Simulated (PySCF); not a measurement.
# `C=CC#CC(=C)C`, C7H8

Geometry (Å), atoms numbered from 1 in this order:
```xyz
15

C     3.4291    0.3863    0.0995
C     2.5322   -0.3250   -0.5779
C     1.1434   -0.1624   -0.4291
C    -0.0496   -0.0204   -0.2989
C    -1.4487    0.1238   -0.1625
C    -1.9702    1.1602    0.4933
C    -2.2775   -0.9542   -0.7975
H     4.4866    0.2347   -0.0340
H     3.1292    1.1397    0.8088
H     2.8409   -1.0817   -1.2899
H    -3.0352    1.2794    0.5996
H    -1.3484    1.9179    0.9388
H    -3.3370   -0.7610   -0.6476
H    -2.0719   -1.0071   -1.8665
H    -2.0272   -1.9222   -0.3637
```

The calculation used GIAO wB97X-D/pcSseg-1 magnetisability, rotational g tensor and spin-rotation constants, non-relativistic, gas phase in PySCF 2.14.0. Geometry: GFN2-xTB.

(1) How diamagnetic is it, and how anisotropic?

(2) Split it along the inertial axes a, b, c into diamagnetic and paramagnetic parts about the centre of mass, with the quadrupole moment.

(3) And the rotational g tensor?

Results:

(1) Isotropic -1014 × 10⁻³⁰ J/T², or -61.0 × 10⁻⁶ cm³/mol; principal values -1149, -976, -916 × 10⁻³⁰ J/T², anisotropy 210 × 10⁻³⁰ J/T² (root of half the summed squared differences of the principal values). The susceptibility is in cgs units.

(2) 
| axis | χ (10⁻⁶ cm³/mol) | diamagnetic (10⁻⁶ cm³/mol) | paramagnetic (10⁻⁶ cm³/mol) | summed x² of all electrons (Å²) | quadrupole Θ (D Å) |
| --- | --- | --- | --- | --- | --- |
| a | -58.1 | -255.3 | 197.2 | 258.7 | +8.88 |
| b | -56.0 | -1146.3 | 1090.4 | 48.7 | +0.53 |
| c | -69.1 | -1304.1 | 1235.0 | 11.5 | -9.41 |

Anisotropies 2χaa − χbb − χcc = +8.9 and 2χbb − χaa − χcc = +15.3 × 10⁻⁶ cm³/mol. Θ is traceless in Buckingham's convention.

(3) 
| axis | rotational constant (GHz) | g | nuclear part | electronic part |
| --- | --- | --- | --- | --- |
| a | 7.8374 | -0.0656 | 0.6605 | -0.7261 |
| b | 1.1578 | -0.0082 | 0.5849 | -0.5931 |
| c | 1.0169 | +0.0019 | 0.5919 | -0.5900 |

Asymmetric top; isotopes 12C, 1H; no vibrational averaging.

The PySCF run behind this (15 atoms in its input) took 20 s (wall time) on one thread of Arm Neoverse V2, with a peak memory of 0.81 GiB. The host was shared with other jobs, which can slow a run.
